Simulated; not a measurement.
The numbers below are computed, except where a source is named.
The mean radii <r> (bohr) of the occupied orbitals of an atom or ion are listed with their occupations. Level of theory: scalar-relativistic Kohn-Sham, LDA (Slater exchange, VWN5 correlation), spin-polarised, spherical densities, finite nucleus; Fermi nuclear charge, rms radius of each element as measured or else 0.836 A^(1/3) + 0.57 fm (a radial shooting solver on a logarithmic mesh with Libxc functionals).

orbital  occ.      <r>
1s up       1  0.01411
1s down     1  0.01411
2s up       1  0.05920
2s down     1  0.05920
2p up       3  0.05479
2p down     3  0.05479
3s up       1   0.1508
3s down     1   0.1507
3p up       3   0.1536
3p down     3   0.1536
3d up       5   0.1388
3d down     5   0.1388
4s up       1   0.3002
4s down     1   0.3002
4p up       3   0.3126
4p down     2   0.3126

Name the element and its charge. Open shells, if any, are filled with parallel spins first.

Answer. Z = 90, thorium, charge +55: Th55+ in [Ar] 3d10 4s2 4p5. The 1s radius gives Z: for a bare nucleus <r> = (2 gamma + 1)/(2Z) with gamma = sqrt(1 - (Z/c)^2), 0.01393 bohr for Z = 90, and screening makes it slightly larger (0.01411 here). The occupations add up to 35, and the charge is Z minus that.

Cost: the run behind this took 0.17 s on one thread (processor not recorded).
